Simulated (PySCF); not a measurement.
HF beside CCSD(T) along the alkali metals: bonds to At

HF and CCSD(T) in PySCF with def2-SVP on every atom (core potentials on Rb, Cs, At), for the lowest determinant that a PBE0 search found; no spin–orbit coupling.

```tsv
molecule	state (unpaired electrons)	HF Re (Å)	HF ωe (cm⁻¹)	HF De (eV)	CCSD(T) Re (Å)	CCSD(T) ωe (cm⁻¹)	CCSD(T) De (eV)
NaAt	singlet (closed shell)	2.838	232	2.19	2.842	231	2.87
KAt	singlet (closed shell)	3.233	161	2.39	?	?	?
RbAt	singlet (closed shell)	3.399	115	2.39	3.351	120	2.87
CsAt	singlet (closed shell)	3.575	94.8	2.51	3.527	100	2.99
```

Task: Estimate the CCSD(T) values of KAt by adding the mean shift from HF to CCSD(T) of the other rows, and compare with the calculation.

Result: The mean shifts are -3.1 pm, +3 cm⁻¹ and +0.55 eV, which give 3.202 Å, 164 cm⁻¹ and 2.94 eV. CCSD(T)/def2-SVP gives Re = 3.216 Å, ωe = 163 cm⁻¹, De = 2.95 eV.

Task: What are the mean differences of HF from CCSD(T) over the whole series?

Result: Re +2.7 pm, ωe -3 cm⁻¹, De -0.55 eV.

In a basis of this size CCSD(T) is itself not converged; it tends to give bonds that are too long and too weak.

Correlated steps freeze the inner cores (4 to 9 orbitals); shallow outer-core shells are correlated. Correlated levels converge slowly with the basis: in double zeta they bind strong bonds too weakly, by up to about 1 eV, and carry superposition errors of some tenths. Spin–orbit coupling is left out, which matters for elements this heavy, above all for dissociation energies. Where the molecule has an RHF reference, its open-shell atoms are computed with UHF.
